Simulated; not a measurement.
Reactions of FH5OSeSi2, SMILES `F[SiH]([SeH])O[SiH3]`.

Computed with an electronic-structure code on PBE0-D4/def2-TZVP structures; ΔE is electronic, products minus reactants. CCSD(T)/CBS is the MP2 limit (def2-TZVPP, def2-QZVPP) plus CCSD(T) − MP2 in def2-TZVPP, frozen cores. This one scheme is used for every species, atoms too. Functionals use def2-TZVPP. Open shells (•) are unrestricted, without spin–orbit coupling. Spin–orbit coupling would lower the free atoms: a little for F, O, Si; clearly for Se. Bonds to Se are less sure, by a few kJ/mol each and by 10 to 20 or more in all where they break to atoms, as the def2 sets lack core-valence functions. Scalar relativity is left out up to krypton. One conformer a species, not always the lowest. Close contacts that the SMILES don't draw, and that count in the energies: Se···B 2.25 Å in `B[SiH](F)[SeH]`.

| reaction | CCSD(T)/CBS(def2) (kJ/mol) |
| --- | --- |
| `F[SiH]([SeH])O[SiH3]` + `OB(O)[SiH3]` → `OB([SiH3])O[SiH3]` + `O[SiH](F)[SeH]` | ? |
| `F[SiH]([SeH])O[SiH3]` + BH₃ → `B[SiH](F)[SeH]` + `O[SiH3]` | 134 |
| `F[SiH]([SeH])O[SiH3]` + `OC(F)[SiH3]` → `F[SiH](F)[SeH]` + `OC([SiH3])O[SiH3]` | -17 |
| `F[SiH]([SeH])O[SiH3]` + NH₃ → `N[SiH](F)[SeH]` + `O[SiH3]` | ? |
| `F[SiH]([SeH])O[SiH3]` + H₂ → `F[SiH2]O[SiH3]` + H₂Se | ? |
| `F[SiH]([SeH])O[SiH3]` + `C=C` → `C=C[SiH](F)O[SiH3]` + H₂Se | 56 |
| `F[SiH]([SeH])O[SiH3]` → F• + 5 H• + O• + Se• + 2 Si• | 3483 |
| `F[SiH]([SeH])O[SiH3]` + `COC=N` → `N=COC[SeH]` + `F[SiH2]O[SiH3]` | 130 |
| `F[SiH]([SeH])O[SiH3]` → H₂Se + `F[Si]O[SiH3]` | 210 |
| `F[SiH]([SeH])O[SiH3]` + H–F → `F[SiH](F)[SeH]` + `O[SiH3]` | -13 |

Problem. Fill in the missing values. (Estimate.)

Solution. Computed: `F[SiH]([SeH])O[SiH3]` + `OB(O)[SiH3]` → `OB([SiH3])O[SiH3]` + `O[SiH](F)[SeH]`: +1.3 kJ/mol; `F[SiH]([SeH])O[SiH3]` + NH₃ → `N[SiH](F)[SeH]` + `O[SiH3]`: +64.4 kJ/mol; `F[SiH]([SeH])O[SiH3]` + H₂ → `F[SiH2]O[SiH3]` + H₂Se: +48.5 kJ/mol.

Largest T1 diagnostic: 0.014, for `F[Si]O[SiH3]`.

Wall-clock times of runs on species here (2 to 13 atoms): PBE0-D4/def2-TZVPP single point (21 runs), 0.05 to 4.6 s each on 2 to 4 threads, plus one NVIDIA H100 GPU for one of the runs; PBE0-D4/def2-TZVP vibrational analysis (17 runs), 0.15 s to 2.3 min each on 2 to 4 threads, plus one NVIDIA H100 GPU for one of the runs. They ran on various AMD EPYC, Arm Neoverse and Intel Xeon processors (where recorded). Some hosts and some GPUs were shared, so the times are rough. The program was a development build.
